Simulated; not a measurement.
Reactions of CH₃Cl₂ISi, SMILES `C[Si](Cl)(Cl)I`.

Isolated molecules relaxed with PBE0-D4/def2-TZVP; ΔE leaves out vibrations. CCSD(T)/CBS adds triple-zeta CCSD(T) − MP2 to the extrapolated MP2 energy (def2 sets, frozen cores). This one scheme is used for every species. Double bonds are as drawn, so ΔE can hold a change between cis and trans. Functionals use def2-TZVPP. B3LYP here is the variant with VWN-RPA as its local correlation; programs differ in this. Elements past krypton have def2 core potentials. For I, Sn outer-core shells are correlated without core-valence functions, which leaves a few kJ/mol of doubt a bond. Each species was taken in one conformer, which may not be the lowest.

```tsv
reaction	MP2/CBS(def2) (kcal/mol)	B3LYP-D4 (kcal/mol)	B2PLYP (kcal/mol)
`C[Si](Cl)(Cl)I` + `Cl[SiH2]I` → `Cl[Si](Cl)(I)I` + `C[SiH2]Cl`	3.2	3.7	4.4
`C[Si](Cl)(Cl)I` + `CSBO` → `CSB(C)O` + `Cl[SiH](Cl)I`	3.0	2.4	2.3
`C[Si](Cl)(Cl)I` + `C#[C][AlH][CH3]` → `C#C[Si](C)(Cl)Cl` + `[CH3][AlH][I]`	-12.2	-12.1	-13.2
`C[Si](Cl)(Cl)I` + `[SiH3][Sn]([Cl])([Cl])[Cl]` → `C[Si]([SiH3])(Cl)Cl` + `[Cl][Sn]([Cl])([Cl])[I]`	7.5	5.7	6.2
`C[Si](Cl)(Cl)I` + `C#[C][AlH][F]` → `C[SiH](Cl)I` + `C#[C][Al]([F])[Cl]`	-14.1	-14.3	-15.6
`C[Si](Cl)(Cl)I` + `B[SiH2]Cl` → `Cl[Si](Cl)(Cl)I` + `B[SiH2]C`	6.2	6.1	6.5
`C[Si](Cl)(Cl)I` + `CO/C=C/F` → `CO/C(C)=C\F` + `Cl[SiH](Cl)I`	10.8	10.0	9.5
`C[Si](Cl)(Cl)I` + `F/C=C/Cl` → `C[Si](Cl)(Cl)Cl` + `F/C=C\I`	-9.0	-9.0	-9.7
`C[Si](Cl)(Cl)I` + `[CH3][AlH][c]1ccccc1` → `C[Si](Cl)(Cl)c1ccccc1` + `[CH3][AlH][I]`	-19.3	-19.2	-19.4
`C[Si](Cl)(Cl)I` + `CC(C)F` → `C[Si](C)(Cl)Cl` + `CC(F)I`	22.9	20.5	20.7
```

Q: Give the CCSD(T)/CBS values in the same order. (Best estimate.)

A: Computed: 4.0, 2.3, -12.4, 5.8, -15.0, 6.4, 10.0, -9.2, -19.5, 21.6 kcal/mol.

Largest T1 diagnostic: 0.013, for `C#[C][AlH][F]`.

Wall times of runs on species here (5 to 18 atoms): PBE0-D4/def2-TZVPP single point (29 runs), 1.3 to 6 s each on 2 to 6 threads, plus one NVIDIA H100 GPU for 2 of the runs; PBE0-D4/def2-TZVP vibrational analysis (24 runs), 22 s to 3.4 min each on 2 to 4 threads. They ran on various AMD EPYC, Arm Neoverse and Intel Xeon processors (where recorded). Some hosts and some GPUs were shared, so the times are rough. The program was a development build.
